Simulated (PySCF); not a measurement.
Compound: C7H9O (doublet state).
SMILES with atom numbers: `[H]/[C:1]=[CH:2]\[C@@H:3]([CH3:4])/[CH:5]=[CH:6]\[CH:7]=[O:8]` (hydrogens: H9 on C1; H10 on C2; H11 on C3; H12, H13, H14 on C4; H15 on C5; H16 on C6; H17 on C7)

Structure used (GFN2-xTB), in Å, numbered top down from 1:
```
atom  x, y, z in Å
C1    -1.4515    2.0255   -0.1850
C2    -1.3042    0.7910   -0.4885
C3    -0.5449   -0.2569    0.3814
C4    -1.4716   -1.4444    0.6172
C5     0.6667   -0.6293   -0.3827
C6     1.9049   -0.1290   -0.2446
C7     2.3263    0.8623    0.7291
O8     3.4362    1.3395    0.7796
H9    -1.1904    2.7489    0.5482
H10   -1.7211    0.3536   -1.3855
H11   -0.2949    0.2142    1.3319
H12   -0.9779   -2.1794    1.2501
H13   -2.3836   -1.1191    1.1125
H14   -1.7373   -1.9216   -0.3240
H15    0.4926   -1.3516   -1.1726
H16    2.6918   -0.4702   -0.9046
H17    1.5520    1.1787    1.4537
```

The hyperfine couplings belong to this conformer and change with its torsions.

The calculation used UKS B3LYP, pcH-1 on C H O, non-relativistic, mean-field spin-orbit, GIAO in PySCF. Isolated species at its GFN2-xTB geometry (one conformer only). A GFN2-xTB geometry isn't a minimum of the functional, and hyperfine couplings can be far from their values at a DFT geometry. No stability test was run, so a lower SCF solution isn't excluded.

Computed for the main isotopes (class means, splittings of 0.05 mT or more): g = 2.0023; H10 1H +115.7 MHz (4.13 mT); H9 1H +19.7 MHz (0.70 mT); H11 1H -6.3 MHz (0.22 mT); H12/H13/H14 1H +2.9 MHz (0.10 mT); H15 1H +1.8 MHz (0.06 mT); H16 1H -1.5 MHz (0.06 mT); 128 first-order lines, 5.49 mT wide. Two of these splittings differ by less than 0.03 mT, so with lines wider than that fewer lines would be seen.

(1) What changes when 1H at H15 is replaced by 2H?

(2) Where do the 13C satellites of C1 appear, and how strong are they?

(3) Give position and intensity of the satellites from 13C at C3.

(4) Where do the 13C satellites of C2 appear, and how strong are they?

Results:

(1) At a fixed geometry a is proportional to g_N: 0.85744/5.58569 = 0.1535, so a goes from +1.8 to +0.3 MHz (0.010 mT). The spin goes from 1/2 to 1, so the 1:1 doublet becomes a 1:1:1 triplet. The spectrum then has 192 first-order lines over 5.44 mT, counting the new splitting although it is under 0.05 mT.

(2) a = +278.8 MHz, or 9.95 mT in magnitude, and I = 1/2, so to first order each main line has two satellites, at ±4.97 mT. The isotope's abundance is about 1.07 %, shared among 2 lines, so each has 0.54 % of the main line's intensity. At 340 mT second-order shifts move them to lower field by up to 0.07 mT.

(3) a = +83.4 MHz, or 2.98 mT in magnitude, and I = 1/2, so to first order each main line has two satellites, at ±1.49 mT. The isotope's abundance is about 1.07 %, shared among 2 lines, so each has 0.54 % of the main line's intensity.

(4) a = -22.4 MHz, or 0.80 mT in magnitude, and I = 1/2, so to first order each main line has two satellites, at ±0.40 mT. The isotope's abundance is about 1.07 %, shared among 2 lines, so each has 0.54 % of the main line's intensity.

Nuclei that the bonding pattern makes equivalent are averaged, as if the motion that swaps them (rotation, inversion, ring flip) were fast. The three 1H nuclei of mean +2.9 MHz run from 0.0 to 6.1 MHz in the frozen geometry.

Run time: the PySCF run behind this (17 atoms in its input) took 78 s on one thread of Arm Neoverse V2, with a peak memory of 1.1 GiB. The host was shared, so the time is rough.
